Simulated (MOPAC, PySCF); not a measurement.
C8H8Ni with the pieces (SMILES) C1=CC=C1, start 2, neutral singlet in the gas phase. The multiplicity was assumed; other spin states weren't computed. The geometry has D4d symmetry (within 0.05 Å) and had no frequency check at the DFT level, so a distortion to lower symmetry isn't ruled out.

Cartesian coordinates (Å):
```xyz
17

Ni     0.0001     0.0000     0.0000
C      0.9596    -0.4005     1.6994
C      0.4031     0.9559     1.7009
C     -0.9533     0.3994     1.7031
C     -0.3968    -0.9570     1.7017
H      1.9688    -0.8226     1.7712
H      0.8253     1.9650     1.7743
H     -1.9623     0.8214     1.7788
H     -0.8187    -1.9661     1.7760
C      0.9542     0.3984    -1.7029
C     -0.4010     0.9578    -1.7002
C     -0.9604    -0.3973    -1.6996
C      0.3947    -0.9568    -1.7023
H      1.9641     0.8182    -1.7785
H     -0.8209     1.9679    -1.7730
H     -1.9706    -0.8171    -1.7716
H      0.8144    -1.9668    -1.7772
```
Charge 0, multiplicity 1.

All levels are single points at this geometry (PBE-D3(BJ)/def2-SVP); Pople sets use spherical d functions. Orbital energies aren't observables, and empty levels follow the basis.

TPSSh-D3(BJ)/def2-TZVP in PySCF gives HOMO (eV) = -5.12.

Q: Estimate the HOMO (eV) from each of these levels: B3LYP/6-31G* (LANL2DZ on Ni) in PySCF; PBE/6-31G* (LANL2DZ on Ni) in PySCF; HF/6-31G* (LANL2DZ on Ni) in PySCF; PM6 in MOPAC; PM7 in MOPAC.

A: 
```csv
level,HOMO (eV)
B3LYP/6-31G* (LANL2DZ on Ni) in PySCF,-5.20
PBE/6-31G* (LANL2DZ on Ni) in PySCF,-4.65
HF/6-31G* (LANL2DZ on Ni) in PySCF,-6.85
PM6 in MOPAC,-7.28
PM7 in MOPAC,-7.26
```
